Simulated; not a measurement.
Reactions of `C=C[Si](N)(O)Cl`.

Calculated with an electronic-structure code (gas phase, PBE0-D4/def2-TZVP geometries, no zero-point term in ΔE). CCSD(T)/CBS adds triple-zeta CCSD(T) − MP2 to the extrapolated MP2 energy (def2 sets, frozen cores). Functionals use def2-TZVPP. Scalar relativity is left out up to krypton. One conformer a species, not always the lowest.

| reaction | B2PLYP (kJ/mol) | CCSD(T)/CBS(def2) (kJ/mol) |
| --- | --- | --- |
| `C=C[Si](N)(O)Cl` + `BBCl` → `C=C[Si](O)(Cl)Cl` + `BBN` | -77 | -74 |
| `C=C[Si](N)(O)Cl` + `[CH3][AlH][Cl]` → `C=C[CH2][AlH][Cl]` + `N[SiH](O)Cl` | 39 | 38 |
| `C=C[Si](N)(O)Cl` + `[CH3][Zn][NH2]` → `C=C[NH][Zn][CH3]` + `N[SiH](O)Cl` | 30 | 38 |
| `C=C[Si](N)(O)Cl` + `N[SiH2]SS` → `C=C[Si](N)(N)O` + `SS[SiH2]Cl` | 3 | 2 |

Largest T1 diagnostic: 0.014, for `C=C[NH][Zn][CH3]`.

Wall times of runs on species here: PBE0-D4/def2-TZVP vibrational analysis (10 runs), 34 s to 3 min each. They ran on 2 to 4 threads of various AMD EPYC, Arm Neoverse and Intel Xeon processors (where recorded), plus one NVIDIA H100 GPU for one of the runs. Some shared hosts and GPUs; development build.
